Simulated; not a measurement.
Question: Predict a relaxed structure of Mn(bpy)Cl2 (C10H8Cl2MnN2), charge 0, sextet, at PBE-D4/def2-SVP.

Answer: 
| atom | x (Å) | y (Å) | z (Å) |
| --- | --- | --- | --- |
| Mn1 | -0.029 | -2.514 | 0.113 |
| N2 | 1.275 | -0.809 | 0.358 |
| C3 | 2.514 | -0.914 | 0.880 |
| C4 | 3.260 | 0.202 | 1.267 |
| C5 | 2.678 | 1.476 | 1.141 |
| C6 | 1.378 | 1.585 | 0.639 |
| C7 | 0.694 | 0.418 | 0.247 |
| C8 | -0.684 | 0.410 | -0.285 |
| C9 | -1.342 | 1.553 | -0.780 |
| C10 | -2.645 | 1.431 | -1.272 |
| C11 | -3.255 | 0.164 | -1.283 |
| C12 | -2.535 | -0.930 | -0.798 |
| N13 | -1.294 | -0.808 | -0.286 |
| H14 | 2.890 | -1.942 | 1.007 |
| H15 | 4.274 | 0.072 | 1.669 |
| H16 | 3.229 | 2.377 | 1.452 |
| H17 | 0.887 | 2.566 | 0.572 |
| H18 | -0.828 | 2.524 | -0.800 |
| H19 | -3.174 | 2.312 | -1.662 |
| H20 | -4.274 | 0.022 | -1.672 |
| H21 | -2.935 | -1.957 | -0.832 |
| Cl22 | 0.600 | -3.543 | 2.007 |
| Cl23 | -0.685 | -3.694 | -1.682 |
Point group C2 (tolerance 0.1 Å). The metal has 4 neighbours: N 2.16 Å, N 2.16 Å, Cl 2.25 Å, Cl 2.25 Å. This is one stationary point.

The PBE-D4/def2-SVP relaxation behind this (23 atoms in its input) needed 65 s (wall time) on one NVIDIA H100 GPU, with 2 threads of AMD EPYC 7R13. The host and GPU were shared, so the time is rough. The program was a development build.
